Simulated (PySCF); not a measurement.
The aim was a calculation of HF$_{2}$GaS (SMILES [F][Ga]([F])[SH]), singlet, geometry from GFN2-xTB (such geometries of metal compounds can be far from the true shape) with LC-WPBE/6-31G, TDA run with PySCF.

The PySCF input:
```python
from pyscf import gto, scf, dft, tdscf

mol = gto.Mole()
mol.atom = '''
    Ga   -0.238898    0.163125   -0.111972
    F    -1.857512   -0.103443   -0.721646
    F     0.218238    1.865589   -0.116494
    S     1.253362   -1.289280    0.634526
    H     2.105502   -0.287696    0.861967
'''
mol.basis = '6-31g'
mol.charge = 0
mol.spin = 0
mol.verbose = 3
mol.build()

mf = dft.RKS(mol)
mf.xc = 'lc_wpbe'
mf.kernel()
td = mf.TDA()
td.nstates = 5
td.analyze()
td.kernel()
```

What the program printed (banner, timings and long lists left out):

```
converged SCF energy = -2522.53319844473
Traceback (most recent call last):
  File "input.py", line 22, in <module>
  File "site-packages/pyscf/tdscf/rhf.py", line 416, in analyze
TypeError: unsupported operand type(s) for *: 'NoneType' and 'float'
```

Diagnose this run.

td.analyze() was called ahead of td.kernel(). The run stops with an error: `TypeError: unsupported operand type(s) for *: 'NoneType' and 'float'`. Mend: kernel first.
```diff
 td.nstates = 5
+td.kernel()
 td.analyze()
-td.kernel()
```
The mended run converges to -2522.53320 Eh.
